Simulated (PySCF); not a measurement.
Dipole moment and polarisability of `CCC[SiH](O)O`

Compound: C3H10O2Si.
SMILES with atom numbers: `[CH3:1][CH2:2][CH2:3][SiH:4]([OH:5])[OH:6]` (hydrogens: H7, H8, H9 on C1; H10, H11 on C2; H12, H13 on C3; H14 on Si4; H15 on O5; H16 on O6)

Cartesian coordinates in Å at the GFN2-xTB level; atoms count from 1:
```
atom  x, y, z in Å
C1     2.484    0.130   -0.021
C2     1.096   -0.495   -0.107
C3    -0.010    0.555   -0.063
Si4   -1.747   -0.200   -0.159
O5    -1.883   -1.258    1.060
O6    -2.937    0.898    0.082
H7     2.648    0.810   -0.855
H8     3.254   -0.638   -0.048
H9     2.592    0.692    0.904
H10    0.956   -1.191    0.722
H11    1.013   -1.068   -1.032
H12    0.095    1.134    0.858
H13    0.141    1.257   -0.887
H14   -1.974   -0.870   -1.441
H15   -2.742   -1.423    1.441
H16   -2.993    1.675   -0.465
```

Level: PBE0/def2-SVPD (PySCF), static field, nuclei fixed, core orbitals frozen in the response. The polarisability tensor in these axes (au):

```
x   81.78  0.32  0.08
y    0.32 65.61 -0.72
z    0.08 -0.72 62.65
```

**Question.** What are the eigenvalues, a third of the trace, and Δα (Δα² = ½Σ(αi − αj)² over the three pairs)?

**Answer.** Principal values 62.48, 65.77 and 81.79 au; mean 70.01 au = 10.38 Å³ = 11.54 × 10⁻⁴⁰ C²·m²/J; Δα = 17.89 au (26 % of the mean).

**Question.** What is the dipole moment, and where does it point?

**Answer.** (-0.20, 1.07, -0.77) D, 1.33 D in size, pointing from the negative to the positive side. Measured along this direction, the outermost atoms are H15 and H10 at the negative end and H16 at the positive end.

**Question.** Form Σ f/ω² (atomic units) for the 6 lowest TDDFT singlets, given as eV and f, and set it beside the mean polarisability, which is this sum over all singlets: 6.98, 0.0138; 7.32, 0.0014; 7.73, 0.0480; 8.35, 0.0103; 8.41, 0.0753; 8.47, 0.0583.

**Answer.** They add up to 2.32 au, 3.3 % of the 70.01 au; the largest single term is 0.79 au, from the state at 8.41 eV. Terms in order: 0.21, 0.02, 0.59, 0.11, 0.79, 0.60 au. Higher excitations give the rest. The strengths listed sum to 0.207.

**Question.** What are the principal values of the traceless quadrupole moment, Θ = ½Σq(3rr − r²1), about the centre of nuclear charge?

**Answer.** -3.95, -0.25, 4.20 D·Å. The values depend on the origin, since the dipole doesn't vanish. The electronic extent ⟨r²⟩ about the same centre is 1023 bohr², a root-mean-square distance of 2.22 Å for the 58 electrons.

**Question.** Molar refractivity from α?

**Answer.** Lorentz–Lorenz: R = (4π/3)N_A α = 2.5225 cm³/(mol·Å³) × 10.38 Å³ = 26.2 cm³/mol, in the limit of long wavelengths.

One conformer (not necessarily the lowest) at the GFN2-xTB geometry, without solvent, vibrations or thermal averaging.

Run time: the TDDFT PBE0/def2-SVPD run behind this (16 atoms in its input) took 38 s of wall time on one thread of Arm Neoverse V1, with a peak memory of 0.85 GiB. The host was shared, so the time is rough.
